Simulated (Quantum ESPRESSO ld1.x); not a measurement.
Results of a calculation; reference values are marked as such.
Species: Fr I. Configuration: [Rn] 7p1 (not the ground configuration). Level of theory: Dirac Kohn-Sham, PBEsol, spin-unpolarised, spherical densities, point nucleus; open shells are shared between the two j in proportion to 2j + 1 (ld1.x of Quantum ESPRESSO 7.5).

Normalised radial functions P(r) = r R(r) (large component), r in bohr:

```
   r/bohr * 5p3/2, o 7p3/2 (the largest magnitude, 1.25, reaches the edge; | marks zero, & curves that meet)
  0.00317                             &
  0.00375                             o*
 0.004472                             o*
  0.00529                             o*
 0.006258                             o*
 0.007462                             o *
 0.008827                             o *
  0.01044                             o  *
  0.01235                             o  *
  0.01473                             o   *
  0.01742                             o    *
  0.02061                             o     *
  0.02458                             |o     *
  0.02907                             |o      *
  0.03439                             |o      *
  0.04101                             |o     *
  0.04851                             o     *
  0.05739                             o  *
  0.06789                             &
  0.08095                        *    o
  0.09576                     *      o|
   0.1133                  *         o|
   0.1351                   *        o|
   0.1598                      *      o
    0.189                             &
   0.2254                             |o      *
   0.2666                             |o            *
   0.3154                             |o              *
   0.3731                             |o         *
   0.4449                             o*
   0.5263                   *        o|
   0.6226        *                  o |
   0.7424  *                        o |
   0.8782  *                         o|
    1.039       *                     o
    1.239              *              | o
    1.465                    *        |  o
    1.733                         *   |  o
    2.051                           * |  o
    2.445                            *| o
    2.892                             &
    3.422                           o *
     4.08                         o   *
    4.826                       o     *
    5.709                      o      *
    6.808                     o       *
    8.053                     o       *
    9.527                      o      *
    11.27                        o    *
    13.44                          o  *
     15.9                           o *
     18.8                            o*
    22.42                             &
    26.53                             &
```

5p3/2: eigenvalue -135.23 eV, 3 radial nodes at r = 0.0669, 0.190, 0.454 bohr, <r> = 0.872 bohr, 90 % of the charge inside 1.25 bohr. 7p3/2: eigenvalue -1.195 eV, 5 radial nodes at r = 0.0667, 0.188, 0.438, 1.02, 2.89 bohr, <r> = 8.29 bohr, 90 % of the charge inside 12.0 bohr.

The calculation behind this took 1.5 s of wall time on one thread (processor not recorded).
